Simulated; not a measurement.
Results of a calculation; reference values are marked as such.
Neutral roentgenium inside a hard spherical wall (all orbitals vanish at R), configuration held at [Rn] 5f14 6d10 7s1 and not refilled when levels cross. Code: a radial shooting solver on a logarithmic mesh with Libxc functionals. Model: scalar-relativistic Kohn-Sham, r2SCAN, spin-polarised, spherical densities, finite nucleus; open shells are filled with parallel spins first (spin-orbit coupling, left out, can overturn this in heavy ions); meta-GGA in the generalised Kohn-Sham scheme; Fermi nuclear charge, rms radius 6.05 fm (estimated from 0.836 A^(1/3) + 0.57 fm). Eigenvalues in eV for spin up, with the zero of energy where the potential of the charges vanishes at infinity; a dash marks a level that is unbound or too diffuse for the functional's potential to be trusted. A positive occupied level is held by the wall or, in an anion where self-interaction has pushed it up, behind a barrier. The pressure on the wall is -dE/dV.

R (bohr)	E (hartree)	kinetic (hartree)	e(5f)	e(6p)	e(7s)	e(6d)	e(7p, empty)	e(7d, empty)	pressure (GPa)
free	-45787.0757	60120.121	-63.988	-57.392	-9.055	-6.772	-	-	0
10	-45787.0757	60120.122	-63.985	-57.388	-9.052	-6.769	-0.396	3.665	0.00118
7	-45787.0726	60120.153	-63.825	-57.234	-8.931	-6.633	0.386	7.799	0.228
6	-45787.0611	60120.248	-63.439	-56.864	-8.619	-6.310	1.426	11.298	1.47
5	-45787.0053	60120.634	-62.193	-55.695	-7.527	-5.278	4.075	18.129	10.5
3.5	-45786.2114	60124.785	-53.705	-48.145	1.862	2.041	21.289	49.864	292
2.5	-45781.0418	60147.664	-29.759	-27.861	41.144	26.533	82.225	135.98	4870
2	-45767.4988	60203.837	3.804	3.554	117.69	68.857	186.75	265.52	29200
1.5	-45705.2697	60441.760	91.190	110.03	373.63	210.43	501.42	624.65	270000

Cost: 9 timed runs behind this took 0.27 to 0.3 s of wall time each (median 0.28 s), on one thread (processor not recorded).
